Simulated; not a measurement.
Species: Ts. Configuration: [Rn] 5f14 6d10 7s2 7p5 (a chosen configuration; the ground configuration is not known).

Calculated with a radial shooting solver on a logarithmic mesh with Libxc functionals: scalar-relativistic Kohn-Sham, HCTH/407, spin-polarised, spherical densities, finite nucleus; open shells are filled with parallel spins first (spin-orbit coupling, left out, can overturn this in heavy ions); Fermi nuclear charge, rms radius 6.13 fm (estimated from 0.836 A^(1/3) + 0.57 fm).

Energy parts (eV):
total: -1439760.56
kinetic: 1989005.08
electron-nucleus: -3911075.15
Hartree: 503153.04
exchange-correlation: -20843.53

Orbitals (lengths in bohr, moments of r in powers of bohr; r(max) is where P^2 peaks; r(90%) holds 90 % of the orbital's charge):
orbital  occ.  eigenvalue (eV)   <1/r>    r(max)      <r^4>  r(90%)
1s up       1        -217203.5   211.6  0.004620  4.639e-08  0.0173
1s down     1        -217203.5   211.6  0.004620  4.639e-08  0.0173
2s up       1        -45283.05   49.89   0.03128  5.450e-06  0.0601
2s down     1        -45283.04   49.89   0.03128  5.450e-06  0.0601
2p up       3        -32846.29   33.37   0.02996  7.361e-06  0.0647
2p down     3        -32846.28   33.37   0.02996  7.361e-06  0.0647
3s up       1        -12287.20   17.50   0.09151  0.0001967   0.147
3s down     1        -12287.20   17.50   0.09151  0.0001967   0.147
3p up       3        -8990.149   13.09    0.1018  0.0003172   0.166
3p down     3        -8990.142   13.09    0.1018  0.0003172   0.166
3d up       5        -7176.280   11.67   0.08478  0.0002606   0.158
3d down     5        -7176.274   11.67   0.08478  0.0002606   0.158
4s up       1        -3603.771   7.614    0.2033   0.003642   0.303
4s down     1        -3603.763   7.614    0.2033   0.003642   0.303
4p up       3        -2538.587   5.988    0.2318   0.006322   0.348
4p down     3        -2538.578   5.988    0.2318   0.006322   0.348
4d up       5        -1849.983   5.327    0.2350   0.007718   0.367
4d down     5        -1849.973   5.327    0.2350   0.007717   0.367
4f up       7        -1235.001   4.950    0.1970   0.006798   0.357
4f down     7        -1234.992   4.950    0.1970   0.006798   0.357
5s up       1        -988.3011   3.628    0.4027    0.05067   0.581
5s down     1        -988.2842   3.627    0.4027    0.05067   0.581
5p up       3        -628.8520   2.895    0.4680    0.09717   0.685
5p down     3        -628.8360   2.895    0.4680    0.09716   0.685
5d up       5        -373.1173   2.482    0.5131     0.1610   0.779
5d down     5        -373.0963   2.482    0.5131     0.1610   0.779
5f up       7        -142.3177   2.073    0.5543     0.3202   0.928
5f down     7        -142.2896   2.073    0.5543     0.3202   0.928
6s up       1        -207.6298   1.699    0.7820     0.7728    1.15
6s down     1        -207.5845   1.699    0.7819     0.7730    1.15
6p up       3        -104.1480   1.302    0.9521      1.922    1.44
6p down     3        -104.1212   1.302    0.9522      1.918    1.44
6d up       5         -31.9063  0.9658     1.176      6.536    1.96
6d down     5         -31.7947  0.9686     1.175      6.404    1.95
7s up       1         -25.1229  0.6949     1.671      22.20    2.67
7s down     1         -24.6800  0.7001     1.664      21.72    2.65
7p up       3          -6.5725  0.4470     2.360      136.1    4.19
7p down     2          -5.8860  0.4421     2.352      154.1    4.33

The highest occupied level is 7p down at -5.886 eV. Summed over all electrons, <r^2> = 96.96 bohr^2, which gives a Langevin (diamagnetic) susceptibility term of -76.8 x 10^-6 cm^3/mol. The spin density at the nucleus is -94.86 e/bohr^3 (1s -3.40, 2s 1.26, 3s 0.61, 4s 0.09, 5s 0.66, 6s 2.42, 7s -96.49).

Run time: the run behind this took 0.6 s on one thread (processor not recorded).
